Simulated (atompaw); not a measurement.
Logarithmic derivatives: tin, PAW (atompaw)

```json
{
  "Element": "tin (Sn)",
  "Generator": "atompaw 4.2.0.5",
  "Type": "PAW",
  "Functional": "PBE",
  "Relativity": "scalar-relativistic",
  "Frozen core": "[Kr] 4d10",
  "Valence charge": "4",
  "Reference configuration": "5s2 5p2",
  "Partial waves": "5s (bound): rc 1.95 bohr; 5s channel at 2.25 Ry: rc 1.95 bohr; 5p (bound): rc 1.95 bohr; 5p channel at 1 Ry: rc 1.95 bohr; 5d channel at 0.4 Ry: rc 1.90 bohr",
  "Local potential": "vpsmatchnc scheme with l = 3 at 0 Ry, radius 0.84 bohr",
  "Core correction": "smooth core density matched at 1.60 bohr",
  "Augmentation charge": "sinc compensation charge, radius 1.50 bohr; PAW radius 1.95 bohr; waves and projectors: custom polynom vanderbiltortho"
}
```

The phase is arctan(r·u′/u) with u = r·R(r), unwrapped; energies in Ry, scanned from -3 to 5 Ry. A pole is an energy at which the radial function vanishes at the test radius. The pseudo phase is shifted by a multiple of π to meet the all-electron one at the reference energy, and phase errors are pseudo minus all-electron; the curves can meet again beyond the range given. Levels narrower than the energy grid can be missing from the lists of poles.

Task: For each channel, where are the poles, and over which energies does the pseudopotential scatter like the atom?

Result:

```json
{"channel": "s", "radius (bohr)": "1.95", "reference energy (Ry)": "-0.78", "poles, all-electron": "4.17", "poles, pseudo": "4.16", "unbroken range about the reference energy with phases within 0.05 rad": "the whole range", "phase error 1 Ry above the reference energy (rad)": "-0.000"}
{"channel": "p", "radius (bohr)": "1.95", "reference energy (Ry)": "-0.27", "poles, all-electron": "none", "poles, pseudo": "none", "unbroken range about the reference energy with phases within 0.05 rad": "the whole range", "phase error 1 Ry above the reference energy (rad)": "-0.000"}
{"channel": "d", "radius (bohr)": "1.95", "reference energy (Ry)": "0.40", "poles, all-electron": "-1.44", "poles, pseudo": "none", "unbroken range about the reference energy with phases within 0.05 rad": "-0.3 to 0.4", "phase error 1 Ry above the reference energy (rad)": "+0.100"}
```

Note: ghost states, extra bound levels that the all-electron valence spectrum of the same l lacks: s at -645.7 eV, s at -329.3 eV, p at -165.4 eV, d at -128.0 eV, p at -57.8 eV. A true bound ghost makes a file unfit for plane-wave use.

Phases in the d channel:

```
E (Ry)  all-electron  pseudo
 -3.00         1.123  -1.769
 -2.52         0.838  -1.777
 -2.04        -0.820  -1.786
 -1.56        -1.518  -1.796
 -1.08        -1.668  -1.806
 -0.60        -1.743  -1.818
 -0.12        -1.798  -1.832
  0.36        -1.849  -1.850
  0.84        -1.904  -1.862
  1.32        -1.972  -1.882
  1.80        -2.065  -1.906
  2.28        -2.204  -1.934
  2.76        -2.432  -1.968
  3.24        -2.826  -2.010
  3.72        -3.386  -2.063
  4.20        -3.866  -2.133
  4.68        -4.155  -2.228
```

The atompaw run behind this took 10 s of wall time on one thread (processor not recorded).
